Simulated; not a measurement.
The numbers below are computed, except where a source is named.
Question: Mean orbital radii <r> (bohr) of neutral nobelium, [Rn] 5f14 7s2, of relativity; Dirac values are averaged over j with weights 2j + 1. Spin-unpolarised spherical Kohn-Sham, PBE, point nucleus unless stated (finite: rms radius 5.8989 fm), a radial shooting solver on a logarithmic mesh with Libxc functionals. A level marked "c x" has the speed of light scaled by that factor.

shell  non-rel.
3d       0.1245
4s       0.3196
4p       0.3173
4d       0.3100
4f       0.2905
5s       0.6426
5p       0.6641
5d       0.7213
6s        1.486
6p        1.691
5f       0.9713
7s        4.564

Give the values at the level "Dirac, c x 10".

Answer: 
shell  Dirac, c x 10  change of magnitude (%)
3d            0.1244                    -0.03
4s            0.3191                    -0.13
4p            0.3171                    -0.07
4d            0.3100                    -0.02
4f            0.2905                    +0.01
5s            0.6418                    -0.13
5p            0.6637                    -0.07
5d            0.7212                    -0.01
6s             1.484                    -0.16
6p             1.689                    -0.07
5f            0.9719                    +0.07
7s             4.558                    -0.12

Timing: of two timed runs behind this, the shorter took 0.14 s of wall time and the longer 0.2 s, on one thread of Arm Neoverse V2. The hosts were shared, so the times are rough.
